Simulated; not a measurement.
The dubnium ion Db3+, configuration [Rn] 5f14 7s2 6d(up 0, down 0) (not the ground configuration). Calculated with a radial shooting solver on a logarithmic mesh with Libxc functionals: scalar-relativistic Kohn-Sham, BLYP, spin-polarised, spherical densities, finite nucleus; Fermi nuclear charge, rms radius 5.96 fm (estimated from 0.836 A^(1/3) + 0.57 fm).

Normalised radial functions P(r) = r R(r), r in bohr:

```
   r/bohr * 6s (the largest magnitude, 1.12, reaches the edge; | marks zero)
 0.001041                             |  *
 0.001411                             |  *
 0.001928                             |   *
 0.002613                             |   *
  0.00357                             |   *
 0.004877                             |   *
  0.00661                             |  *
  0.00903                             | *
  0.01224                             *
  0.01672                          *  |
  0.02284                        *    |
  0.03096                       *     |
  0.04229                          *  |
  0.05731                             |  *
   0.0783                             |       *
    0.107                             |     *
    0.145                         *   |
   0.1981                  *          |
   0.2684                          *  |
   0.3667                             |            *
    0.501                             |           *
    0.679                   *         |
   0.9276  *                          |
    1.257     *                       |
    1.717                  *          |
    2.346                          *  |
     3.18                             *
    4.344                             *
    5.887                             *
    8.043                             *
```

6s: eigenvalue -114.99 eV, 5 radial nodes at r = 0.0118, 0.0506, 0.131, 0.285, 0.601 bohr, <r> = 1.11 bohr, 90 % of the charge inside 1.56 bohr.

The calculation behind this took 0.35 s on one thread (processor not recorded).
